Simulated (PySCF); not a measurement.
C2H6N, charge -1, singlet, geometry from GFN2-xTB of the parent state (a state made from the parent by changing its charge) (in this run its highest filled SCF level lies above zero, so its values depend strongly on the basis, on diffuse functions most of all); R2SCAN/STO-3G (PySCF).

The PySCF input:
```python
from pyscf import gto, scf, dft

mol = gto.Mole()
mol.atom = '''
    C    -1.241027    0.218321    0.058090
    C     0.041878   -0.527900    0.050800
    N     1.227038    0.197028   -0.129007
    H    -2.038419   -0.413925    0.444645
    H    -1.163761    1.106736    0.686271
    H    -1.541783    0.552528   -0.944774
    H     0.062801   -1.528630   -0.347993
    H     1.221493    1.093000    0.341349
    H     2.065295   -0.331429    0.070216
'''
mol.basis = 'sto-3g'
mol.charge = -1
mol.spin = 0
mol.verbose = 5
mol.build()

mf = dft.RKS(mol)
mf.xc = 'r2scan'
mf.kernel()
mf.analyze()
```

Task: Write the output that PySCF gives for this input, abridged.

Result: 
```
PySCF version 2.14.0

[INPUT] verbose = 5
[INPUT] max_memory = 4000
[INPUT] num. atoms = 9
[INPUT] num. electrons = 26
[INPUT] charge = -1
[INPUT] spin (= nelec alpha-beta = 2S) = 0
[INPUT] symmetry False subgroup None
[INPUT] Mole.unit = angstrom
[INPUT] Symbol           X                Y                Z      unit          X                Y                Z       unit  Magmom
[...]
[INPUT] ---------------- BASIS SET ----------------
[INPUT] l, kappa, [nprim/nctr], expnt,             c_1 c_2 ...
[INPUT] C
[...]
                                13.045096         0.53532814
                                3.5305122         0.44463454
[...]
                                0.6834831         0.39951283
                                0.2222899         0.70011547
[...]
                                0.6834831         0.60768372
                                0.2222899         0.39195739
[INPUT] H
[...]
                                0.62391373        0.53532814
                                0.1688554         0.44463454
[INPUT] N
[...]
                                18.052312         0.53532814
                                4.8856602         0.44463454
[...]
                                0.8784966         0.39951283
                                0.2857144         0.70011547
[...]
                                0.8784966         0.60768372
                                0.2857144         0.39195739

nuclear repulsion = 76.5131804715861
number of shells = 15
number of NR pGTOs = 63
number of NR cGTOs = 21
basis = sto-3g
ecp = {}

******** <class 'pyscf.dft.rks.RKS'> ********
method = RKS
initial guess = minao
damping factor = 0
level_shift factor = 0
DIIS = <class 'pyscf.scf.diis.CDIIS'>
diis_start_cycle = 1
diis_space = 8
diis_damp = 0
SCF conv_tol = 1e-09
SCF conv_tol_grad = None
SCF max_cycles = 50
direct_scf = True
direct_scf_tol = 1e-13
XC library pyscf.dft.libxc version 7.1.2
    S. Lehtola, C. Steigemann, M. J. T. Oliveira, and M. A. L. Marques,  SoftwareX 7, 1–5 (2018)
XC functionals = r2scan
    J. W. Furness, A. D. Kaplan, J. Ning, J. P. Perdew, and J. Sun,  J. Phys. Chem. Lett. 11, 8208–8215 (2020)
    J. W. Furness, A. D. Kaplan, J. Ning, J. P. Perdew, and J. Sun,  J. Phys. Chem. Lett. 11, 9248–9248 (2020)
    J. W. Furness, A. D. Kaplan, J. Ning, J. P. Perdew, and J. Sun,  J. Phys. Chem. Lett. 11, 8208–8215 (2020)
    J. W. Furness, A. D. Kaplan, J. Ning, J. P. Perdew, and J. Sun,  J. Phys. Chem. Lett. 11, 9248–9248 (2020)
radial grids:
    Treutler-Ahlrichs [JCP 102, 346 (1995); DOI:10.1063/1.469408] (M4) radial grids

becke partition: Becke, JCP 88, 2547 (1988); DOI:10.1063/1.454033
pruning grids: <function nwchem_prune>
grids dens level: 3
symmetrized grids: False
atomic radii adjust function: <function treutler_atomic_radii_adjust>
small_rho_cutoff = 0
Set gradient conv threshold to 3.16228e-05
Initial guess from minao.
atom C rad-grids = 75, ang-grids = [ 50  50  50  50  50  50  50  50  50  50  50  50  50  50  50  50  50  50
  50  50  50  50  86  86  86  86  86  86  86  86  86  86 266 266 266 266
 266 266 302 302 302 302 302 302 302 302 302 302 302 302 302 302 302 302
 302 302 302 302 266 266 266 266 266 266 266 266 266 266 266 266 266 266
 266 266 266]
atom N rad-grids = 75, ang-grids = [ 50  50  50  50  50  50  50  50  50  50  50  50  50  50  50  50  50  50
  50  50  50  50  50  86  86  86  86  86  86  86  86  86  86 266 266 266
 266 266 266 266 302 302 302 302 302 302 302 302 302 302 302 302 302 302
 302 302 302 302 302 302 266 266 266 266 266 266 266 266 266 266 266 266
 266 266 266]
atom H rad-grids = 50, ang-grids = [ 50  50  50  50  50  50  50  50  50  50  50  50  50  50  50  86  86  86
  86 266 266 266 266 266 302 302 302 302 302 302 302 302 302 302 302 302
 302 266 266 266 266 266 266 266 266 266 266 266 266 266]
tot_boxes 2340, boxes in each direction [13 11 10]
Padding 6 grids
tot grids = 100992
nelec by numeric integration = 24.838138117795943
E1 = -328.4581771703968  E2 = 119.04158612757364  Ecoul = 138.94554304718363  Exc = -19.90395691961
init E= -132.903410571237
cond(S) = 11.332019541329403
[...]
  mo_energy =
[-14.1004011   -9.91036912  -9.87682848  -0.90713302  -0.74293774
  -0.5956432   -0.51000248  -0.45401718  -0.42136116  -0.38653123
  -0.36335913  -0.31184007  -0.07579166   0.28079379   0.30665798
   0.33394401   0.34570329   0.37609214   0.40363991   0.44798719
   0.49234753]
nelec by numeric integration = 26.000007200449502
E1 = -341.177643104536  E2 = 132.2811604785483  Ecoul = 152.9630261771432  Exc = -20.681865698594912
cycle= 1 E= -132.383302154402  delta_E= 0.52  |g|= 0.561  |ddm|= 3.79
[...]
  mo_energy =
[-13.36060371  -9.46482752  -9.03733886  -0.38278662  -0.32300907
  -0.08055067  -0.06286115  -0.03840645  -0.0342275    0.13221519
   0.14357391   0.29490971   0.55337569   0.69958079   0.71525551
   0.73622207   0.77179692   0.79849911   0.92613367   1.07510277
   1.08487331]
nelec by numeric integration = 26.000007399082456
E1 = -335.9460679854717  E2 = 127.03899127866421  Ecoul = 147.43734089630368  Exc = -20.398349617639475
cycle= 2 E= -132.393896235221  delta_E= -0.0106  |g|= 0.518  |ddm|= 2.12
[...]
  mo_energy =
[-13.59330225  -9.5198966   -9.3375898   -0.48536697  -0.34509287
  -0.17778765  -0.12807819  -0.0607595   -0.04017503   0.0193996
   0.05612418   0.15997543   0.40891247   0.63756207   0.67426227
   0.71993925   0.73908964   0.7424454    0.80818054   0.91850718
   0.94268815]
nelec by numeric integration = 26.000007531823563
E1 = -338.4464105486507  E2 = 129.4368717627055  Ecoul = 149.95032461110281  Exc = -20.51345284839733
cycle= 3 E= -132.496358314359  delta_E= -0.102  |g|= 0.0704  |ddm|= 1.31
[...]
  mo_energy =
[-13.598927    -9.56511857  -9.31675111  -0.48245338  -0.35991996
  -0.17528163  -0.12819084  -0.07096806  -0.05690515   0.0191246
   0.05338681   0.1613556    0.41561389   0.63865166   0.66784941
   0.7095909    0.72466524   0.72928235   0.80662393   0.92109254
   0.94578383]
[...]
converged SCF energy = -132.498077046875
Total Energy =                        -132.498077046874812
[...]
2 N 2px          0.00005   0.00050   0.00159   0.01774  -0.10865
2 N 2py         -0.00039  -0.00003   0.00093  -0.01126  -0.01291
2 N 2pz          0.00226  -0.00000  -0.00003   0.13345  -0.03624
3 H 1s          -0.00006  -0.00421  -0.00079   0.04513   0.36448
4 H 1s          -0.00012  -0.00421  -0.00078   0.06461   0.35703
5 H 1s          -0.00010  -0.00421  -0.00075   0.05126   0.33989
6 H 1s          -0.00058  -0.00059  -0.00431   0.09632   0.08526
7 H 1s          -0.00547  -0.00032  -0.00106   0.37200  -0.07811
8 H 1s          -0.00547  -0.00008  -0.00104   0.36964  -0.12206
               #6        #7        #8        #9        #10
0 C 1s           0.00171  -0.00070  -0.00023   0.00013  -0.00058
0 C 2s          -0.08570   0.03563   0.00730  -0.01566   0.06659
0 C 2px          0.27764  -0.26381   0.23614   0.03409   0.40709
0 C 2py         -0.21110  -0.11276   0.58414  -0.08105   0.00036
0 C 2pz         -0.06484  -0.02088   0.04678   0.69851  -0.01713
1 C 1s          -0.00478   0.00116  -0.00017  -0.00039   0.00001
1 C 2s           0.55669  -0.08321  -0.02319   0.06206   0.09341
1 C 2px          0.05049   0.04172   0.17747  -0.00778  -0.45314
1 C 2py         -0.10025  -0.22661   0.13560  -0.02053  -0.24550
1 C 2pz         -0.12808  -0.02589   0.00207   0.16682  -0.00008
2 N 1s           0.00107  -0.00018   0.00012   0.00006   0.00174
2 N 2s          -0.04625   0.00319   0.00083  -0.02173  -0.16726
2 N 2px         -0.33439   0.43710  -0.03019  -0.00371   0.47906
2 N 2py         -0.30873  -0.47823  -0.30316  -0.05062   0.24592
2 N 2pz         -0.10073  -0.08514  -0.06631   0.05058   0.05789
3 H 1s          -0.12186   0.20574  -0.42376   0.22688  -0.27310
4 H 1s          -0.18896  -0.08667   0.43710   0.28824   0.10163
5 H 1s          -0.10316   0.06212   0.06002  -0.57508  -0.03534
6 H 1s           0.40777   0.08156  -0.10227   0.02029   0.29073
7 H 1s          -0.25914  -0.37542  -0.23570  -0.02216   0.15927
8 H 1s          -0.11759   0.47644   0.11352   0.01258   0.19456
               #11       #12       #13       #14       #15
0 C 1s           0.00185   0.00025   0.00061  -0.00256  -0.00147
0 C 2s          -0.13834  -0.00541  -0.01711   0.11216   0.05733
0 C 2px         -0.40606  -0.02392  -0.03409  -0.08505   0.11634
0 C 2py          0.32027   0.00918   0.01640  -0.14090   0.47578
0 C 2pz          0.04126  -0.05859   0.08514  -0.01636   0.12101
1 C 1s           0.00072  -0.00102  -0.00094   0.00199   0.00085
1 C 2s          -0.01339   0.09708   0.18227  -0.10596  -0.03392
1 C 2px          0.27070   0.09774   0.04522  -0.13672  -0.00368
1 C 2py         -0.50091  -0.05415  -0.17846  -0.10731   0.23769
1 C 2pz         -0.12467   0.39662   0.80926  -0.08729   0.01299
2 N 1s           0.00026   0.00036  -0.00087  -0.00993  -0.00166
2 N 2s          -0.01695  -0.23655   0.14911   0.50907   0.07448
2 N 2px         -0.04375  -0.05834   0.06878   0.23613  -0.00291
2 N 2py          0.14781  -0.18718   0.11313   0.02456   0.37459
2 N 2pz          0.00916   0.83793  -0.37361   0.28188   0.13086
3 H 1s           0.02092  -0.03778  -0.10207  -0.20801   0.26294
4 H 1s           0.19713  -0.05355  -0.10303   0.10116  -0.43784
5 H 1s           0.06479   0.10917   0.21842  -0.06351  -0.03478
6 H 1s           0.50177   0.00185  -0.04527  -0.00310   0.27409
7 H 1s           0.17553   0.04930  -0.08827  -0.43264  -0.40901
8 H 1s          -0.14691   0.03880  -0.10527  -0.52078   0.12988
               #16       #17       #18       #19       #20
0 C 1s           0.00562   0.00614   0.00747   0.00736  -0.00368
0 C 2s          -0.25128  -0.29767  -0.35344  -0.33907   0.20233
0 C 2px          0.52634   0.11896   0.00212  -0.21039   0.09315
0 C 2py          0.09353  -0.27636  -0.16343   0.17524  -0.31887
0 C 2pz         -0.11989   0.50556  -0.42894   0.13843   0.01996
1 C 1s           0.00212   0.00315  -0.00063  -0.01280  -0.00150
1 C 2s          -0.11923  -0.20414   0.03789   0.64240   0.08041
1 C 2px          0.18875  -0.07181  -0.07471  -0.08611   0.71440
1 C 2py         -0.04961   0.05501   0.01347   0.03697   0.17564
1 C 2pz          0.03585  -0.11844   0.14250  -0.23393  -0.06282
2 N 1s          -0.00137  -0.00123  -0.00070   0.00192   0.00383
2 N 2s           0.06330   0.05151   0.04771  -0.08916  -0.21670
2 N 2px          0.27371  -0.16697  -0.19354   0.29664   0.31724
2 N 2py         -0.22172   0.06192   0.32592   0.11867   0.32438
2 N 2pz         -0.01668   0.06831   0.04367   0.06155  -0.00509
3 H 1s           0.54110  -0.07014   0.21916   0.08799  -0.13991
4 H 1s           0.07915   0.08619   0.50394   0.00826   0.08524
5 H 1s           0.13149   0.63752  -0.10964   0.16284   0.01468
6 H 1s           0.03402   0.13449   0.01951  -0.39460   0.04691
7 H 1s           0.13467  -0.10951  -0.32724  -0.05022  -0.12062
8 H 1s          -0.34507   0.11598   0.25977  -0.09013  -0.00049
               #21
0 C 1s           0.00373
0 C 2s          -0.19980
0 C 2px         -0.30363
0 C 2py         -0.03106
0 C 2pz         -0.06342
1 C 1s          -0.00011
1 C 2s           0.01250
1 C 2px         -0.14963
1 C 2py          0.67008
1 C 2pz          0.15678
2 N 1s           0.00112
2 N 2s          -0.06177
2 N 2px          0.24470
2 N 2py         -0.17780
2 N 2pz         -0.06432
3 H 1s          -0.06741
4 H 1s           0.10673
5 H 1s          -0.01496
6 H 1s           0.45675
7 H 1s           0.12725
8 H 1s          -0.16229
 ** Mulliken pop on meta-lowdin orthogonal AOs  **
 ** Mulliken pop  **
[...]
 ** Mulliken atomic charges  **
charge of    0C =     -0.14096
charge of    1C =     -0.44802
charge of    2N =     -0.32109
charge of    3H =     -0.01998
charge of    4H =     -0.02339
charge of    5H =     -0.06412
charge of    6H =     -0.07741
charge of    7H =      0.04988
charge of    8H =      0.04509

WARN: System has nonzero charge -1; the dipole moment is origin-dependent.
Location of origin: [0. 0. 0.]

Dipole moment(X, Y, Z, Debye):  0.38621,  1.30390,  0.60459
```
